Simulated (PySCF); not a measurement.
MP2, SCS-MP2 and SOS-MP2 from spin components

System: aniline (C₆H₇N), singlet, at a GFN2-xTB geometry. Level: MP2/6-31G** in PySCF. Sums are taken with unrounded values, so a last digit can differ.

PySCF was given this input:
```python
from pyscf import gto, scf, mp

mol = gto.Mole()
mol.atom = '''
    N     2.26898850   -0.34589154    0.26581677
    C     0.91756321   -0.12718200    0.07978234
    C     0.32384857    1.05784892    0.51488921
    C    -1.03918263    1.24264988    0.39414758
    C    -1.83576132    0.25579586   -0.16255361
    C    -1.25309513   -0.92291663   -0.59783701
    C     0.10910245   -1.11615687   -0.48096117
    H     2.68780582   -1.05943881   -0.30846466
    H     2.83930297    0.47425910    0.39407885
    H     0.94292242    1.83040004    0.94949780
    H    -1.48309267    2.16698132    0.73495964
    H    -2.90066566    0.40457570   -0.25771264
    H    -1.86492136   -1.69850304   -1.03570909
    H     0.56087799   -2.03726852   -0.82217146
'''
mol.basis = '6-31g**'
mol.verbose = 4
mol.build()

mf = scf.RHF(mol)
mf.kernel()

pt = mp.MP2(mf)
pt.kernel()
print('E(MP2) = %.10f' % pt.e_tot)
```

It gave an SCF energy of -285.746354 Eh, a same-spin correlation energy of -0.252942 Eh and an opposite-spin one of -0.716467 Eh.

Work out the MP2, SCS-MP2 (6/5 and 1/3) and SOS-MP2 (1.3 and 0) correlation and total energies.

MP2: -0.716467 + (-0.252942) = -0.969409 Eh, total -286.715763 Eh, as the program printed. SCS-MP2: 1.2 × (-0.716467) + (-0.252942)/3 = -0.944074 Eh, total -286.690429 Eh. SOS-MP2: 1.3 × (-0.716467) = -0.931407 Eh, total -286.677761 Eh. Opposite spins carry 74 % of the MP2 correlation; same-spin pairs are already kept apart by exchange.
